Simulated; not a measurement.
Reactions of `CCCCS`.

Calculated with an electronic-structure code (gas phase, PBE0-D4/def2-TZVP geometries, no zero-point term in ΔE). CBS: MP2 limit from def2 TZ/QZ plus the TZ coupled-cluster correction, frozen cores. This one scheme is used for every species. Functionals use def2-TZVPP. B3LYP here is the variant with VWN-RPA as its local correlation; programs differ in this. def2 core potentials past Kr. For Ga, Sn, Te outer-core shells are correlated without core-valence functions, which leaves a few kJ/mol of doubt a bond. Scalar relativity is left out up to krypton. One conformer a species, not always the lowest.

```csv
reaction,CCSD(T)/CBS(def2) (kJ/mol)
`CCCCS` + `[OH][GaH2]` → `CC[O][GaH2]` + `CCS`,?
`CCCCS` + `O[SiH3]` → `[SiH3]OCCS` + `CC`,45
`CCCCS` + `B[SiH2]O` → `B[SiH2]OC` + `CCCS`,54
`CCCCS` + `O[SiH3]` → `[SiH3]OCS` + `CCC`,?
`CCCCS` + `O[SiH](F)O[SiH2]Cl` → `CO[SiH](F)O[SiH2]Cl` + `CCCS`,62
`CCCCS` + `C#CO` → `C#COCCS` + `CC`,31
`CCCCS` + H–F → `CCCF` + CH₃SH,48
`CCCCS` + H₂Te → `CCC[TeH]` + CH₃SH,?
`CCCCS` + H₂ → `CCCS` + CH₄,-66
`CCCCS` + `[NH2][SnH3]` → `CC[NH][SnH3]` + `CCS`,35
```

(1) Fill in the missing values. (Estimate.)

Largest T1 diagnostic: 0.015, for `[OH][GaH2]`.

Answers

(1) The program gave: `CCCCS` + `[OH][GaH2]` → `CC[O][GaH2]` + `CCS`: +53.8 kJ/mol; `CCCCS` + `O[SiH3]` → `[SiH3]OCS` + `CCC`: +54.5 kJ/mol; `CCCCS` + H₂Te → `CCC[TeH]` + CH₃SH: -2.5 kJ/mol.

Wall times of runs on species here (2 to 15 atoms): PBE0-D4/def2-TZVPP single point (25 runs), 0.05 to 4.9 s each on 2 to 4 threads, plus one NVIDIA H100 GPU for one of the runs; PBE0-D4/def2-TZVP vibrational analysis (21 runs), 0.15 s to 4.7 min each on 2 to 4 threads. They ran on various AMD EPYC, Arm Neoverse and Intel Xeon processors (where recorded). Some hosts and some GPUs were shared, and the program was a development build.
